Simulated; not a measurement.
Molecular dynamics of AlH4NO2

Input:

```yaml
crystal:
  periodic: [false, false, false]
  atoms:
    - { symbol: Al, position_ang: [0.021813, -0.158325, -0.053656] }
    - { symbol: O, position_ang: [0.02722, -0.37614, 1.618417] }
    - { symbol: H, position_ang: [-0.644098, -0.484365, 2.265378] }
    - { symbol: "N", position_ang: [1.563401, 0.012111, -0.877682] }
    - { symbol: H, position_ang: [2.457186, -0.011402, -0.427675] }
    - { symbol: H, position_ang: [1.672611, 0.147597, -1.863388] }
    - { symbol: O, position_ang: [-1.389946, -0.095861, -0.973642] }
    - { symbol: H, position_ang: [-2.304287, -0.161716, -0.772151] }
basis:
  gaussian: { orbitals: def2-SVP }
hamiltonian:
  xc: hf
md:
  timestep: 0.5
  n_steps: 166
  ensemble: nvt_langevin
  temperature: 1000.0
  initial_velocities: maxwell_boltzmann
  seed: 403687
  friction: 0.001
  masses: [{ species: H, mass: 3.016 }]
```

Run as:

```bash
$ dft run input.yaml --threads 1 --pin off --max-ram 2048MiB --backend cpu --events-out ev --progress --plain --runs-dir out
```

It starts from a relaxed structure.

Output, in part (one step line in 3, the closing report, with atoms numbered from 0):

```
md step     0: t =     0.00 fs  T =   875.0 K  F+E_penalty+E_count = -12199.89196817 eV  E_kin = 0.904820 eV  (33 SCF iters)
md step     3: t =     1.50 fs  T =   873.6 K  F+E_penalty+E_count = -12199.87541934 eV  E_kin = 0.903407 eV  (32 SCF iters)
md step     6: t =     3.00 fs  T =   834.0 K  F+E_penalty+E_count = -12199.83650683 eV  E_kin = 0.862427 eV  (33 SCF iters)
md step     9: t =     4.50 fs  T =   770.5 K  F+E_penalty+E_count = -12199.79291400 eV  E_kin = 0.796798 eV  (32 SCF iters)
md step    12: t =     6.00 fs  T =   764.2 K  F+E_penalty+E_count = -12199.75331876 eV  E_kin = 0.790234 eV  (32 SCF iters)
md step    15: t =     7.50 fs  T =   718.8 K  F+E_penalty+E_count = -12199.70916969 eV  E_kin = 0.743299 eV  (32 SCF iters)
md step    18: t =     9.00 fs  T =   657.4 K  F+E_penalty+E_count = -12199.66558123 eV  E_kin = 0.679825 eV  (33 SCF iters)
md step    21: t =    10.50 fs  T =   617.9 K  F+E_penalty+E_count = -12199.63303584 eV  E_kin = 0.638914 eV  (26 SCF iters)
md step    24: t =    12.00 fs  T =   601.8 K  F+E_penalty+E_count = -12199.61217479 eV  E_kin = 0.622267 eV  (25 SCF iters)
md step    27: t =    13.50 fs  T =   578.9 K  F+E_penalty+E_count = -12199.58960543 eV  E_kin = 0.598623 eV  (33 SCF iters)
md step    30: t =    15.00 fs  T =   529.2 K  F+E_penalty+E_count = -12199.55216836 eV  E_kin = 0.547230 eV  (25 SCF iters)
md step    33: t =    16.50 fs  T =   495.0 K  F+E_penalty+E_count = -12199.50737347 eV  E_kin = 0.511896 eV  (26 SCF iters)
md step    36: t =    18.00 fs  T =   462.8 K  F+E_penalty+E_count = -12199.45847756 eV  E_kin = 0.478566 eV  (25 SCF iters)
md step    39: t =    19.50 fs  T =   378.1 K  F+E_penalty+E_count = -12199.40107024 eV  E_kin = 0.390943 eV  (27 SCF iters)
md step    42: t =    21.00 fs  T =   358.1 K  F+E_penalty+E_count = -12199.33542773 eV  E_kin = 0.370352 eV  (27 SCF iters)
md step    45: t =    22.50 fs  T =   298.8 K  F+E_penalty+E_count = -12199.27564003 eV  E_kin = 0.308973 eV  (27 SCF iters)
md step    48: t =    24.00 fs  T =   275.0 K  F+E_penalty+E_count = -12199.24123672 eV  E_kin = 0.284404 eV  (37 SCF iters)
md step    51: t =    25.50 fs  T =   256.5 K  F+E_penalty+E_count = -12199.22648519 eV  E_kin = 0.265220 eV  (26 SCF iters)
md step    54: t =    27.00 fs  T =   252.9 K  F+E_penalty+E_count = -12199.22682226 eV  E_kin = 0.261546 eV  (27 SCF iters)
md step    57: t =    28.50 fs  T =   242.2 K  F+E_penalty+E_count = -12199.23829666 eV  E_kin = 0.250427 eV  (27 SCF iters)
md step    60: t =    30.00 fs  T =   272.5 K  F+E_penalty+E_count = -12199.26457555 eV  E_kin = 0.281804 eV  (27 SCF iters)
md step    63: t =    31.50 fs  T =   305.9 K  F+E_penalty+E_count = -12199.30850723 eV  E_kin = 0.316305 eV  (26 SCF iters)
md step    66: t =    33.00 fs  T =   368.0 K  F+E_penalty+E_count = -12199.35764532 eV  E_kin = 0.380496 eV  (26 SCF iters)
md step    69: t =    34.50 fs  T =   408.6 K  F+E_penalty+E_count = -12199.39743912 eV  E_kin = 0.422518 eV  (33 SCF iters)
md step    72: t =    36.00 fs  T =   410.8 K  F+E_penalty+E_count = -12199.42591488 eV  E_kin = 0.424814 eV  (33 SCF iters)
md step    75: t =    37.50 fs  T =   457.3 K  F+E_penalty+E_count = -12199.44499199 eV  E_kin = 0.472889 eV  (37 SCF iters)
md step    78: t =    39.00 fs  T =   484.3 K  F+E_penalty+E_count = -12199.45600881 eV  E_kin = 0.500811 eV  (32 SCF iters)
md step    81: t =    40.50 fs  T =   471.1 K  F+E_penalty+E_count = -12199.46220089 eV  E_kin = 0.487147 eV  (32 SCF iters)
md step    84: t =    42.00 fs  T =   464.2 K  F+E_penalty+E_count = -12199.46307776 eV  E_kin = 0.479970 eV  (32 SCF iters)
md step    87: t =    43.50 fs  T =   469.8 K  F+E_penalty+E_count = -12199.46800380 eV  E_kin = 0.485847 eV  (32 SCF iters)
md step    90: t =    45.00 fs  T =   476.1 K  F+E_penalty+E_count = -12199.47970172 eV  E_kin = 0.492313 eV  (32 SCF iters)
md step    93: t =    46.50 fs  T =   494.1 K  F+E_penalty+E_count = -12199.49910403 eV  E_kin = 0.510926 eV  (32 SCF iters)
md step    96: t =    48.00 fs  T =   540.0 K  F+E_penalty+E_count = -12199.52773874 eV  E_kin = 0.558395 eV  (33 SCF iters)
md step    99: t =    49.50 fs  T =   573.2 K  F+E_penalty+E_count = -12199.55415468 eV  E_kin = 0.592763 eV  (32 SCF iters)
md step   102: t =    51.00 fs  T =   603.0 K  F+E_penalty+E_count = -12199.56893234 eV  E_kin = 0.623588 eV  (33 SCF iters)
md step   105: t =    52.50 fs  T =   606.7 K  F+E_penalty+E_count = -12199.57230459 eV  E_kin = 0.627408 eV  (32 SCF iters)
md step   108: t =    54.00 fs  T =   606.3 K  F+E_penalty+E_count = -12199.56851577 eV  E_kin = 0.626953 eV  (33 SCF iters)
md step   111: t =    55.50 fs  T =   583.5 K  F+E_penalty+E_count = -12199.56366996 eV  E_kin = 0.603380 eV  (32 SCF iters)
md step   114: t =    57.00 fs  T =   585.1 K  F+E_penalty+E_count = -12199.55375725 eV  E_kin = 0.605082 eV  (32 SCF iters)
md step   117: t =    58.50 fs  T =   549.2 K  F+E_penalty+E_count = -12199.53858637 eV  E_kin = 0.567896 eV  (33 SCF iters)
md step   120: t =    60.00 fs  T =   520.8 K  F+E_penalty+E_count = -12199.52264646 eV  E_kin = 0.538525 eV  (35 SCF iters)
md step   123: t =    61.50 fs  T =   496.6 K  F+E_penalty+E_count = -12199.51076506 eV  E_kin = 0.513514 eV  (33 SCF iters)
md step   126: t =    63.00 fs  T =   475.0 K  F+E_penalty+E_count = -12199.50110153 eV  E_kin = 0.491239 eV  (33 SCF iters)
md step   129: t =    64.50 fs  T =   463.0 K  F+E_penalty+E_count = -12199.49029788 eV  E_kin = 0.478757 eV  (33 SCF iters)
md step   132: t =    66.00 fs  T =   471.6 K  F+E_penalty+E_count = -12199.47410798 eV  E_kin = 0.487701 eV  (33 SCF iters)
md step   135: t =    67.50 fs  T =   491.9 K  F+E_penalty+E_count = -12199.45473400 eV  E_kin = 0.508663 eV  (34 SCF iters)
md step   138: t =    69.00 fs  T =   472.6 K  F+E_penalty+E_count = -12199.43801082 eV  E_kin = 0.488673 eV  (26 SCF iters)
md step   141: t =    70.50 fs  T =   437.8 K  F+E_penalty+E_count = -12199.42448496 eV  E_kin = 0.452723 eV  (26 SCF iters)
md step   144: t =    72.00 fs  T =   422.8 K  F+E_penalty+E_count = -12199.41126788 eV  E_kin = 0.437190 eV  (27 SCF iters)
md step   147: t =    73.50 fs  T =   403.2 K  F+E_penalty+E_count = -12199.39795916 eV  E_kin = 0.416947 eV  (26 SCF iters)
md step   150: t =    75.00 fs  T =   382.9 K  F+E_penalty+E_count = -12199.39008115 eV  E_kin = 0.395904 eV  (26 SCF iters)
md step   153: t =    76.50 fs  T =   403.9 K  F+E_penalty+E_count = -12199.39372472 eV  E_kin = 0.417649 eV  (33 SCF iters)
md step   156: t =    78.00 fs  T =   420.4 K  F+E_penalty+E_count = -12199.41242013 eV  E_kin = 0.434728 eV  (32 SCF iters)
md step   159: t =    79.50 fs  T =   428.1 K  F+E_penalty+E_count = -12199.43915270 eV  E_kin = 0.442707 eV  (33 SCF iters)
md step   162: t =    81.00 fs  T =   422.9 K  F+E_penalty+E_count = -12199.46196306 eV  E_kin = 0.437313 eV  (33 SCF iters)
md step   165: t =    82.50 fs  T =   462.7 K  F+E_penalty+E_count = -12199.48943636 eV  E_kin = 0.478430 eV  (26 SCF iters)
md step   166: t =    83.00 fs  T =   472.8 K  F+E_penalty+E_count = -12199.50308016 eV  E_kin = 0.488951 eV  (37 SCF iters)
Total energy: -12199.50308016 eV, -448.3234690758 hartree
Atom 0 at    -0.024510    -0.313738    -0.128237 Å, force     1.173172     1.425409    -1.568165 eV/Å
Atom 1 at    -0.125993    -0.577658     1.505702 Å, force     0.088986    -1.097966     0.932297 eV/Å
Atom 2 at     0.050103    -1.195775     2.201251 Å, force    -0.031512     0.471153    -0.462684 eV/Å
Atom 3 at     1.446846    -0.275431    -1.236558 Å, force    -0.083556     0.749727     0.674970 eV/Å
Atom 4 at     2.429443    -0.308739    -0.946498 Å, force    -1.070831    -0.189597    -0.164953 eV/Å
Atom 5 at     1.374765     0.469747    -1.941834 Å, force    -0.033444    -0.920689     0.552136 eV/Å
Atom 6 at    -1.310185     0.521682    -0.864942 Å, force    -0.404909    -0.608355     0.052072 eV/Å
Atom 7 at    -2.234625     0.433517    -0.681377 Å, force     0.362094     0.170318    -0.015673 eV/Å
Dipole moment:     0.015480    -0.392064     0.309262 e Å
```

All steps were run. The mean temperature of the second half is 51 % below the set value. A run of 0.083 ps of so small a system gives no equilibrium averages.

The same pairs are bonded in the first frame and the last. Pairs count as bonded within 1.25 times the sum of covalent radii (0.12 Å more for H–H).

Last frame:

```xyz
8
Properties=species:S:1:pos:R:3
Al -0.025 -0.314 -0.128
O -0.126 -0.578 1.506
H 0.050 -1.196 2.201
N 1.447 -0.275 -1.237
H 2.429 -0.309 -0.947
H 1.375 0.470 -1.942
O -1.310 0.522 -0.865
H -2.235 0.433 -0.681
```

Time of the run: 2.6 min on 1 thread of Intel(R) Xeon(R) CPU @ 2.60GHz (Ice Lake), with other jobs on the host, peak memory 0.15 GiB.
